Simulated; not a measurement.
Ac28+, configuration [Kr] 4d10 4f14 5d1 (not the ground configuration).

Method: scalar-relativistic Kohn-Sham, LDA (Slater exchange, VWN5 correlation), spin-polarised, spherical densities, point nucleus; open shells are filled with parallel spins first (spin-orbit coupling, left out, can overturn this in heavy ions); computed with a radial shooting solver on a logarithmic mesh with Libxc functionals.

Energy parts (eV):
part                       energy
total                  -689541.45
kinetic                 802149.99
electron-nucleus      -1690373.36
Hartree                 209626.94
exchange-correlation    -10945.02

Orbitals (lengths in bohr, moments of r in powers of bohr):
1s up: occ. 1; eigenvalue (eV) -107837.2; <r^4> 2.329e-07
1s down: occ. 1; eigenvalue (eV) -107837.2; <r^4> 2.329e-07
2s up: occ. 1; eigenvalue (eV) -20539.62; <r^4> 0.00003238
2s down: occ. 1; eigenvalue (eV) -20539.31; <r^4> 0.00003238
2p up: occ. 3; eigenvalue (eV) -17372.63; <r^4> 0.00002860
2p down: occ. 3; eigenvalue (eV) -17372.35; <r^4> 0.00002860
3s up: occ. 1; eigenvalue (eV) -5682.826; <r^4> 0.001143
3s down: occ. 1; eigenvalue (eV) -5682.657; <r^4> 0.001143
3p up: occ. 3; eigenvalue (eV) -4795.691; <r^4> 0.001331
3p down: occ. 3; eigenvalue (eV) -4795.513; <r^4> 0.001331
3d up: occ. 5; eigenvalue (eV) -3990.131; <r^4> 0.001020
3d down: occ. 5; eigenvalue (eV) -3989.886; <r^4> 0.001020
4s up: occ. 1; eigenvalue (eV) -1955.160; <r^4> 0.02282
4s down: occ. 1; eigenvalue (eV) -1954.824; <r^4> 0.02280
4p up: occ. 3; eigenvalue (eV) -1661.865; <r^4> 0.03065
4p down: occ. 3; eigenvalue (eV) -1661.486; <r^4> 0.03060
4d up: occ. 5; eigenvalue (eV) -1354.995; <r^4> 0.03729
4d down: occ. 5; eigenvalue (eV) -1354.519; <r^4> 0.03717
4f up: occ. 7; eigenvalue (eV) -1025.934; <r^4> 0.03958
4f down: occ. 7; eigenvalue (eV) -1025.405; <r^4> 0.03928
5d up: occ. 1; eigenvalue (eV) -696.9646; <r^4> 0.5589
5d down: occ. 0; eigenvalue (eV) -693.0687; <r^4> 0.5570

The highest occupied level is 5d up at -696.96 eV. The density falls to 0.001 e/bohr^3 at r = 1.50 bohr.

Time and hardware: the calculation behind this took 0.26 s of wall time on one thread (processor not recorded).
